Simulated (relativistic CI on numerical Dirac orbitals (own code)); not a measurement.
## Ds¹⁵⁺: computed level list

Method of calculation: Dirac-Coulomb-Breit CI, KLI orbitals optimised for each configuration, a model potential for QED, unscaled Slater integrals (own radial code, finite nucleus).

CI space (outside the closed core [Xe] 4f14 5d10): 5f9 6s2 6p6, 5f11 6s2 6p4, 5f10 6s2 6p5, 5f11 6p6, 5f10 6s 6p6, 5f11 6s 6p5, 5f8 6s2 6p6 7s, 5f10 6p6 7s. Levels of other configurations are missing.

```
No.      Configuration  Term     J  E (cm⁻¹)   %  Landé g
  1  5f11(4I°) 6p4(3P)   6K°  19/2       0.0  60    1.213
  2  5f11(4I°) 6p4(1D)   4K°  17/2    9597.3  48    1.207
  3  5f11(4I°) 6p4(1D)   4I°  15/2   13551.1  51    1.187
  4  5f11(2G°) 6p4(3P)   4H°  13/2   15316.3  45    1.182
  5  5f11(4I°) 6p4(3P)   2H°  11/2   20646.0  29    1.147
  6  5f11(2H°) 6p4(3P)   4I°  15/2   24047.1  46    1.204
  7  5f11(2G°) 6p4(3P)   4H°  13/2   24156.1  42    1.202
  8  5f11(2G°) 6p4(1D)   2F°   7/2   24689.9  27    1.137
  9  5f11(2G°) 6p4(3P)   4G°  11/2   27489.0  38    1.204
 10  5f11(4F°) 6p4(3P)   4F°   9/2   27537.0  30    1.175
 11  5f11(2H°) 6p4(3P)   4H°  13/2   31983.1  38    1.183
 12  5f11(2P°) 6p4(1D)   2D°   5/2   33379.5  25    1.246
 13  5f11(2P°) 6p4(1D)   2P°   1/2   35699.0  38    1.448
 14  5f11(4G°) 6p4(1D)   4F°   9/2   36146.9  29    1.166
 15  5f11(2P°) 6p4(3P)   4D°   7/2   39038.7  30    1.272
 16       5f11 6s2 6p4   4G°  11/2   40023.0  29    1.177
 17  5f11(2G°) 6p4(1D)   2D°   5/2   40301.8  25    1.076
 18  5f11(2H°) 6p4(1D)   2F°   7/2   40924.3  26    1.073
 19  5f11(2P°) 6p4(3P)   2P°   3/2   41221.1  24    1.218
 20  5f11(4I°) 6p4(1S)   4I°  15/2   42781.3  63    1.165
 21  5f11(4I°) 6p4(3P)   6K°  17/2   48668.9  41    1.151
 22  5f11(2D°) 6p4(3P)   4F°   9/2   51037.2  28    1.166
 23  5f11(4I°) 6p4(3P)   6I°  15/2   51950.7  33    1.148
 24  5f11(2H°) 6p4(1S)   2H°  11/2   52206.8  28    1.152
 25  5f11(2D°) 6p4(1D)   2D°   5/2   52553.8  26    1.269
 26  5f11(2D°) 6p4(1D)   2F°   7/2   52663.1  28    1.255
 27  5f11(4I°) 6p4(1D)   4I°  13/2   54695.7  27    1.135
 28  5f11(2D°) 6p4(3P)   4F°   9/2   55072.8  34    1.200
 29       5f11 6s2 6p4   2D°   3/2   57094.5  21    1.258
 30  5f11(4I°) 6p4(3P)   4H°   9/2   58904.6  32    1.064
```

Energies count from the lowest computed level; ° marks odd parity. Percentages are summed over parent terms; the parents shown are those of the largest component, closed shells are left out there.

The mean weight of the leading LS term, summed over parents, in these 30 levels is 35 %, and that of the leading jj configuration (from the same eigenvectors) 90 %, so jj coupling describes them better and the LS labels are nominal.

At this charge energies of transitions that change n are usually good to better than 1 %, and those within a shell (Δn = 0) to a few per cent. Terms inside the open d or f shell come out 10 to 20 % too wide with unscaled integrals. Levels and lines within the n = 5 or 6 shells can be off by up to 10 % or somewhat more, and those that change n by about 2 %, since core polarisation is missing. The computed lowest level isn't the tabulated ground level, which NIST ASD gives as 5f9 6H°15/2.

LS names give the leading component of a level, which can be under half, so a name can repeat, a term be missing and a line seem to break the LS rules.

The calculation behind this took 1.8 s on one thread (processor not recorded).
